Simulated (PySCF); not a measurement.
Screening by computed properties: pick the candidate that meets the target.

Each SMILES stands for a single optimised conformer of the isolated species, non-relativistic unless stated; the electronic structure was computed with PySCF and density fitting.

The conformers computed, where there is a choice (atom-mapped SMILES and torsion angles):
- `[CH3:1][C:2]#[C:3][P:4]([CH2:5][CH3:6])[CH2:7][CH2:8][C:9]#[N:10]`: C3–P4–C5–C6 -73°, C3–P4–C7–C8 71°, P4–C7–C8–C9 -179°
- `[CH3:1][N:2]([CH3:3])[PH:4][c:5]1[cH:6][cH:7][cH:8][cH:9][cH:10]1`: C1–N2–P4–C5 -156°, N2–P4–C5–C6 45°
- `[CH3:1][c:2]1[cH:3][p:4][c:5]([CH:6]([CH3:7])[CH3:8])[cH:9][n:10]1`: P4–C5–C6–C7 64°
- `[CH3:1][CH2:2][P:3]([CH3:4])[c:5]1[cH:6][cH:7][cH:8][n:9][cH:10]1`: C1–C2–P3–C4 172°, C2–P3–C5–C6 -129°

Question: Wanted: HOMO–LUMO gap below 6 eV (PBE0/pcSseg-1) and HOMO energy below -7 eV (PBE0/pcSseg-1), at GFN2-xTB geometries. Which candidate meets both?
A. `CN(C)PC1=CC=CC=C1`
B. `CCP(C)C1=CC=CN=C1`
C. `CC#CP(CC)CCC#N`
D. `Cc1cpc(C(C)C)cn1`

Answer: D. Computed values:
```
          species  HOMO–LUMO gap  HOMO energy
 Cc1cpc(C(C)C)cn1        5.32 eV     -7.20 eV
CCP(C)C1=CC=CN=C1        5.84 eV     -6.70 eV
CN(C)PC1=CC=CC=C1        6.06 eV     -6.47 eV
   CC#CP(CC)CCC#N        6.70 eV     -6.87 eV
```

Timing: 4 timed runs behind this (PBE0/pcSseg-1 NMR shielding; inputs of 22 atoms) took 50 to 86 s of wall time each, on one thread of Arm Neoverse V1 (where recorded). Some hosts were shared with other jobs.
